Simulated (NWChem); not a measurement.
AlH5S; SMILES of its parts S.[AlH3]

```xyz
7

Al     0.0273    -1.3916     0.0123
H      1.5402    -1.6246     0.4631
H     -1.1402    -1.4963     1.0951
H     -0.3453    -1.5739    -1.5308
S      0.1600     1.2099     0.0480
H      0.9222     1.4140    -1.0470
H     -0.9887     1.5047    -0.5964
```
Atoms are numbered in this order, from 1.

Level: B3LYP/6-31G* (spherical d) (NWChem), optimised geometry, unscaled harmonic frequencies. 

**Question.** List the harmonic frequencies with IR intensities, and the thermochemistry.

**Answer.** 
```json
[
 {"frequency (cm⁻¹)": "120", "IR intensity (km/mol)": "11.8"},
 {"frequency (cm⁻¹)": "207", "IR intensity (km/mol)": "16.3"},
 {"frequency (cm⁻¹)": "291", "IR intensity (km/mol)": "13.9"},
 {"frequency (cm⁻¹)": "325", "IR intensity (km/mol)": "8.4"},
 {"frequency (cm⁻¹)": "534", "IR intensity (km/mol)": "9.5"},
 {"frequency (cm⁻¹)": "589", "IR intensity (km/mol)": "0.5"},
 {"frequency (cm⁻¹)": "726", "IR intensity (km/mol)": "537.1"},
 {"frequency (cm⁻¹)": "764", "IR intensity (km/mol)": "196.6"},
 {"frequency (cm⁻¹)": "772", "IR intensity (km/mol)": "191.9"},
 {"frequency (cm⁻¹)": "1249", "IR intensity (km/mol)": "1.3"},
 {"frequency (cm⁻¹)": "1896", "IR intensity (km/mol)": "229.1"},
 {"frequency (cm⁻¹)": "1906", "IR intensity (km/mol)": "107.8"},
 {"frequency (cm⁻¹)": "1907", "IR intensity (km/mol)": "293.0"},
 {"frequency (cm⁻¹)": "2692", "IR intensity (km/mol)": "0.0"},
 {"frequency (cm⁻¹)": "2710", "IR intensity (km/mol)": "0.1"}
]
```

The zero-point energy comes out as 23.8 kcal/mol. The thermal correction to the enthalpy at 298.15 K (with zero-point energy) comes out as 27.9 kcal/mol. The heat capacity Cv is 17.7 cal/(mol K) and the entropy at 298.15 K and 1 atm (symmetry number 1) is 71.6 cal/(mol K). The dipole moment is 3.78 D.

Rigid rotor and harmonic oscillator.
